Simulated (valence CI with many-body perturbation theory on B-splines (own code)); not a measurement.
# Forbidden lines of Pa⁴⁰⁺

Method: valence CI with perturbative core correlation (CI+MBPT): five valence electrons over a frozen Dirac-Fock core [Kr] 4d10, radial functions for each j: 7 s, 7 p, 7 d, 7 f, 4 g, 2 h, with the one-electron correlation potential Σ1 (screened to all orders), the two-electron term Σ2, the three-electron term Σ3, Breit, model QED; selected single and double excitations, second order for the rest, scaled by the run's own slope (own B-spline code, finite nucleus).

The last digits are not significant, and no measured levels were compared; by estimate large intervals hold to a few tenths of a per cent, small ones and those within an open d or f shell to about a per cent. Core correlation moves these levels by up to 7900 cm⁻¹, and in measured spectra 5 to 20 % of such shifts remained as error; rates that hang on mixing are uncertain with them. Among the levels kept, up to 570 cm⁻¹ of a level comes from second order outside the variational space, and about a tenth of that is noise between levels of different J, which matters for small intervals. Only levels of the ground parity were solved; by the run's estimate the other parity begins above the list, which can be wrong where configurations are misplaced.

Lines 51 to 100 of 120 in falling wavelength, among levels below 286670 cm⁻¹, chosen from the decays that carry over 1 % of a level's rate. Wavelengths and rates use the calculated energies. Electric multipoles are in the length gauge, E1 and E2 with the static RPA response of the core. Weak lines are less certain than strong ones. Lines between different terms over intervals too small for the method are left out, as are lines whose strength nearly cancels. Where a level lies close to another of its J and parity, the split of strength between their lines is uncertain.

Levels are named by their leading jj configuration (3d3/2^4 stands for four electrons in 3d with j = 3/2), which in mixed levels can hold well under half, so a name can repeat and another be missing. Letters in brackets count levels of one name in rising energy.

| λ vac (nm) | Upper | Lower | Type | A (s⁻¹) | Branch % |
| --- | --- | --- | --- | --- | --- |
| 133.3 | (4f5/2^4 4f7/2) J=5/2 [b] | (4f5/2^4 4f7/2) J=3/2 [a] | M1 | 5.47e+03 | 43.5 |
| 132.8 | (4f5/2^3 4f7/2^2) J=15/2 [a] | (4f5/2^4 4f7/2) J=15/2 | M1 | 1.39e+04 | 88.5 |
| 132.4 | (4f5/2^3 4f7/2^2) J=7/2 [a] | (4f5/2^4 4f7/2) J=7/2 [b] | M1 | 5.62e+03 | 20.4 |
| 132.1 | (4f5/2^3 4f7/2^2) J=7/2 [c] | (4f5/2^4 4f7/2) J=5/2 [b] | M1 | 1.65e+03 | 19.4 |
| 130.2 | (4f5/2^4 4f7/2) J=9/2 [b] | (4f5/2^4 4f7/2) J=7/2 [a] | M1 | 1.73e+03 | 83.0 |
| 127.6 | (4f5/2^3 4f7/2^2) J=5/2 [c] | (4f5/2^4 4f7/2) J=5/2 [b] | M1 | 8.32e+02 | 6.2 |
| 123.4 | (4f5/2^4 4f7/2) J=5/2 [b] | (4f5/2^4 4f7/2) J=5/2 [a] | M1 | 1.52e+02 | 1.2 |
| 120.4 | (4f5/2^3 4f7/2^2) J=11/2 [a] | (4f5/2^4 4f7/2) J=9/2 [a] | M1 | 1.24e+04 | 63.3 |
| 119.7 | (4f5/2^3 4f7/2^2) J=11/2 [b] | (4f5/2^4 4f7/2) J=9/2 [b] | M1 | 2.56e+03 | 31.7 |
| 118.4 | (4f5/2^3 4f7/2^2) J=7/2 [b] | (4f5/2^4 4f7/2) J=7/2 [b] | M1 | 1.00e+03 | 4.4 |
| 118.1 | (4f5/2^4 4f7/2) J=5/2 [a] | (4f5/2^5) J=5/2 | M1 | 1.60e+04 | 99.9 |
| 115.3 | (4f5/2^4 4f7/2) J=3/2 [b] | (4f5/2^4 4f7/2) J=1/2 | M1 | 5.89e+03 | 79.0 |
| 110.3 | (4f5/2^4 4f7/2) J=3/2 [a] | (4f5/2^5) J=5/2 | M1 | 9.40e+03 | 99.9 |
| 109.9 | (4f5/2^3 4f7/2^2) J=3/2 [a] | (4f5/2^4 4f7/2) J=1/2 | M1 | 1.21e+04 | 46.7 |
| 109.1 | (4f5/2^3 4f7/2^2) J=7/2 [c] | (4f5/2^4 4f7/2) J=9/2 [b] | M1 | 3.12e+03 | 36.6 |
| 108.8 | (4f5/2^3 4f7/2^2) J=17/2 [a] | (4f5/2^4 4f7/2) J=15/2 | M1 | 1.38e+04 | 99.7 |
| 107.8 | (4f5/2^4 4f7/2) J=5/2 [b] | (4f5/2^4 4f7/2) J=7/2 [a] | M1 | 3.28e+03 | 26.0 |
| 107.6 | (4f5/2^3 4f7/2^2) J=5/2 [a] | (4f5/2^4 4f7/2) J=3/2 [a] | M1 | 7.54e+03 | 16.4 |
| 107.1 | (4f5/2^3 4f7/2^2) J=9/2 [b] | (4f5/2^4 4f7/2) J=7/2 [b] | M1 | 7.89e+03 | 45.2 |
| 103.0 | (4f5/2^3 4f7/2^2) J=15/2 [b] | (4f5/2^4 4f7/2) J=13/2 | M1 | 8.73e+03 | 94.6 |
| 102.9 | (4f5/2^3 4f7/2^2) J=9/2 [c] | (4f5/2^4 4f7/2) J=7/2 [b] | M1 | 5.87e+03 | 54.9 |
| 102.8 | (4f5/2^4 4f7/2) J=3/2 [b] | (4f5/2^4 4f7/2) J=3/2 [a] | M1 | 3.83e+02 | 5.1 |
| 102.6 | (4f5/2^3 4f7/2^2) J=5/2 [b] | (4f5/2^4 4f7/2) J=7/2 [b] | M1 | 6.27e+03 | 24.6 |
| 101.0 | (4f5/2^3 4f7/2^2) J=5/2 [a] | (4f5/2^4 4f7/2) J=5/2 [a] | M1 | 2.56e+04 | 55.8 |
| 100.8 | (4f5/2^3 4f7/2^2) J=1/2 | (4f5/2^4 4f7/2) J=1/2 | M1 | 4.97e+03 | 16.2 |
| 100.2 | (4f5/2^3 4f7/2^2) J=9/2 [b] | (4f5/2^4 4f7/2) J=11/2 [a] | M1 | 5.41e+02 | 3.1 |
| 98.76 | (4f5/2^4 4f7/2) J=1/2 | (4f5/2^5) J=5/2 | E2 | 1.06e+00 | 1.3 |
| 98.50 | (4f5/2^3 4f7/2^2) J=3/2 [a] | (4f5/2^4 4f7/2) J=3/2 [a] | M1 | 1.10e+04 | 42.5 |
| 96.55 | (4f5/2^3 4f7/2^2) J=9/2 [c] | (4f5/2^4 4f7/2) J=11/2 [a] | M1 | 2.07e+03 | 19.3 |
| 95.69 | (4f5/2^3 4f7/2^2) J=11/2 [b] | (4f5/2^4 4f7/2) J=13/2 | M1 | 1.08e+03 | 13.3 |
| 95.35 | (4f5/2^3 4f7/2^2) J=7/2 [b] | (4f5/2^4 4f7/2) J=9/2 [a] | M1 | 1.36e+04 | 59.6 |
| 92.98 | (4f5/2^3 4f7/2^2) J=3/2 [a] | (4f5/2^4 4f7/2) J=5/2 [a] | M1 | 2.38e+03 | 9.2 |
| 92.67 | (4f5/2^3 4f7/2^2) J=13/2 [b] | (4f5/2^4 4f7/2) J=13/2 | M1 | 2.80e+02 | 3.6 |
| 91.42 | (4f5/2^3 4f7/2^2) J=9/2 [a] | (4f5/2^4 4f7/2) J=7/2 [a] | M1 | 3.32e+04 | 87.2 |
| 91.07 | (4f5/2^3 4f7/2^2) J=1/2 | (4f5/2^4 4f7/2) J=3/2 [a] | M1 | 2.57e+04 | 83.8 |
| 90.75 | (4f5/2^3 4f7/2^2) J=11/2 [b] | (4f5/2^4 4f7/2) J=11/2 [a] | M1 | 2.25e+03 | 27.7 |
| 90.35 | (4f5/2^3 4f7/2^2) J=5/2 [a] | (4f5/2^4 4f7/2) J=7/2 [a] | M1 | 1.27e+04 | 27.6 |
| 89.73 | (4f5/2^3 4f7/2^2) J=13/2 [c] | (4f5/2^4 4f7/2) J=13/2 | M1 | 1.73e+03 | 15.3 |
| 89.43 | (4f5/2^3 4f7/2^2) J=7/2 [c] | (4f5/2^4 4f7/2) J=7/2 [b] | M1 | 2.58e+03 | 30.3 |
| 88.02 | (4f5/2^3 4f7/2^2) J=13/2 [b] | (4f5/2^4 4f7/2) J=11/2 [a] | M1 | 4.23e+03 | 54.1 |
| 87.87 | (4f5/2^3 4f7/2^2) J=9/2 [b] | (4f5/2^4 4f7/2) J=9/2 [a] | M1 | 5.10e+02 | 2.9 |
| 87.34 | (4f5/2^3 4f7/2^2) J=5/2 [c] | (4f5/2^4 4f7/2) J=7/2 [b] | M1 | 2.47e+03 | 18.4 |
| 85.37 | (4f5/2^3 4f7/2^2) J=13/2 [c] | (4f5/2^4 4f7/2) J=11/2 [a] | M1 | 1.47e+03 | 13.0 |
| 85.07 | (4f5/2^3 4f7/2^2) J=9/2 [c] | (4f5/2^4 4f7/2) J=9/2 [a] | M1 | 1.13e+03 | 10.5 |
| 83.03 | (4f5/2^3 4f7/2^2) J=7/2 [a] | (4f5/2^4 4f7/2) J=5/2 [a] | M1 | 1.68e+04 | 60.8 |
| 81.87 | (4f5/2^3 4f7/2^2) J=17/2 [b] | (4f5/2^4 4f7/2) J=15/2 | M1 | 7.85e+00 | 19.4 |
| 81.58 | (4f5/2^3 4f7/2^2) J=13/2 [b] | (4f5/2^4 4f7/2) J=15/2 | M1 | 2.16e+03 | 27.6 |
| 80.53 | (4f5/2^3 4f7/2^2) J=11/2 [b] | (4f5/2^4 4f7/2) J=9/2 [a] | M1 | 7.51e+02 | 9.3 |
| 79.29 | (4f5/2^3 4f7/2^2) J=13/2 [c] | (4f5/2^4 4f7/2) J=15/2 | M1 | 7.35e+03 | 64.9 |
| 77.28 | (4f5/2^3 4f7/2^2) J=7/2 [b] | (4f5/2^4 4f7/2) J=5/2 [a] | M1 | 3.64e+03 | 15.9 |

The run behind this took 8.2 min on one thread of Intel Xeon at 2.3 GHz. The host was shared with other jobs, which can slow a run.
